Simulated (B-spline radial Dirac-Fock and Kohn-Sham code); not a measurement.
## Ionisation of each subshell: Ra⁸³⁺

System: the Ra⁸³⁺ ion, configuration 1s2 2s2 2p1; nuclear rms radius 5.7211 fm (A = 226).

Calculated with a radial finite-basis atomic code, using Dirac-Fock ΔSCF + Breit + QED. Correlation and solid-state effects are left out. Energies are counted from the vacuum level.

All terms are in eV, carry their sign (relaxation lowers the binding energy) and add up to the binding energy; ⟨r⟩ is the mean radius of the orbital in the initial state.

```tsv
subshell	−ε (Koopmans)	relaxation	Breit	QED	binding energy	⟨r⟩ (bohr)
1s	115573.0	-10.21	-325.70	-221.61	115015.4	0.015
2s	28723.6	-0.85	-37.97	-38.64	28646.1	0.058
2p	26208.0	-0.85	-35.34	-5.10	26166.7	0.056
```

For the deepest level, K (1s), the Breit terms make up -0.283 % of the binding energy, QED -0.193 % and orbital relaxation -0.009 %.

Going to the tabulated ground configuration of the next ion removes an electron from L2,3 (2p), computed at 26166.7 eV. NIST lists 28370 ± 190 eV as the ionisation energy of this species (theoretical), +2203.32 eV from the computed value. Where a p, d or f shell is open in either ion the computed value averages over both j values and all terms, while the table refers to the lowest levels; that difference holds spin-orbit splitting (largest in heavy or highly charged ions), term energies where several electrons share open shells, and correlation, and it can reach 10 % or more.
